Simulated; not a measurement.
Two structures of CH₁₀N₂Si, closed shell, reached by relaxing down either side of one saddle point (PBE0-D4/def2-TZVP). Energies are electronic, without zero-point energy. Basis: def2-TZVPP and def2-QZVPP; cores frozen in the correlated methods. Extrapolation: Hartree–Fock as exp(−7.88 √X), correlation as X^−2.97. First:

Si1  (0.799, -0.630, -1.275)
C2  (1.554, -1.102, 0.368)
H3  (-0.082, -1.768, -1.699)
H4  (1.845, -0.497, -2.328)
N5  (0.019, 0.890, -1.124)
H6  (-1.350, 0.938, 2.148)
N7  (-1.937, 1.065, 1.332)
H8  (2.275, -0.351, 0.695)
H9  (2.061, -2.068, 0.301)
H10  (0.779, -1.187, 1.135)
H11  (-0.230, 1.398, -1.957)
H12  (-0.678, 1.009, -0.392)
H13  (-2.649, 0.346, 1.358)
H14  (-2.406, 1.956, 1.439)
(Å)

Second:

```
14
angstrom
Si -0.7345 0.3430 -1.2196
C 1.6782 -1.4747 1.8325
H -1.5504 -0.7816 -1.7642
H 0.7030 -0.0458 -1.3133
N -0.7989 1.8334 -2.0572
H 0.8495 -0.8742 1.4578
N -1.3739 0.5707 0.3509
H 2.6061 -0.9110 1.7373
H 1.7521 -2.3923 1.2493
H 1.5099 -1.7229 2.8805
H -0.1190 2.0501 -2.7661
H -1.6671 2.3216 -2.2026
H -1.8532 -0.1732 0.8284
H -1.0021 1.2569 0.9863
```

Problem. Which bonds change from the first to the second?

Solution. CH₇NSi ([CH3][SiH2][NH2]) + NH₃ → SiN₂H₆ ([NH2][SiH2][NH2]) + CH₄; bonds formed: Si1–N7, C2–H6; bonds broken: Si1–C2, H6–N7.

Problem. Give the saddle point's structure and its height above each. (Judge from chemistry; the value comes from the calculation.)

Solution. Computed: 53.88 kcal/mol above the first and 66.29 kcal/mol above the second (CCSD(T) at an estimated basis limit (MP2 extrapolated from triple and quadruple zeta, plus CCSD(T) − MP2 in triple zeta)).
```xyz
14
angstrom
Si -0.0945 -0.1423 -0.7181
C 1.1388 -0.9419 0.9956
H -0.9620 -1.3149 -1.0437
H 1.1862 -0.4637 -1.4369
N -0.2849 1.3902 -1.4771
H -0.1079 -0.3333 1.1380
N -1.1640 0.3353 0.7891
H 2.0248 -0.3129 0.8964
H 1.3103 -1.8907 0.4838
H 1.0219 -1.1760 2.0650
H 0.2758 1.6303 -2.2773
H -1.0754 2.0001 -1.3557
H -2.0848 -0.0798 0.8444
H -1.1844 1.2994 1.0963
```

T1 diagnostic: at most 0.011.

Labels in which every atom is bracketed show which atoms are joined, not bond orders.

For scale, one of the runs: CCSD(T)/def2-TZVPP, 275 basis functions, launched by `dft run in.yaml --threads 8 --pin off --events-out ev --progress --plain --max-ram 19148MiB`. Time: 29 s of wall clock on 8 CPU threads of an AMD EPYC 9R45; the host was shared. Peak host memory: 7.6 GiB.
